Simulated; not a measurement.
H2S2, charge -1, doublet, geometry from GFN2-xTB of the parent state (a state made from the parent by changing its charge; the spin is typed, not shown lowest) (a gas-phase anion, which may not be bound at this level).

The input:
Input:
```yaml
crystal:
  periodic: [false, false, false]
  atoms:
    - {symbol: S, position_ang: [-0.89880885, 0.02604772, 0.48959929]}
    - {symbol: S, position_ang: [0.89707958, 0.07839641, -0.48718121]}
    - {symbol: H, position_ang: [-1.52188329, -0.85435140, -0.30564322]}
    - {symbol: H, position_ang: [1.54955162, -0.81675470, 0.26695388]}
basis:
  gaussian:
    orbitals: cc-pVTZ
hamiltonian:
  xc: hf
total_charge: -1
magnetization: {spin_polarized: false, initial_magnetization: 1}
```

Give the total energy at the level HF/cc-pVTZ run with an electronic-structure code.

-796.1759 Eh

Estimate the number of basis functions that HF/cc-pVTZ returns for this input.

96

A gas-phase anion may not be bound at this level; its values then depend on the basis.
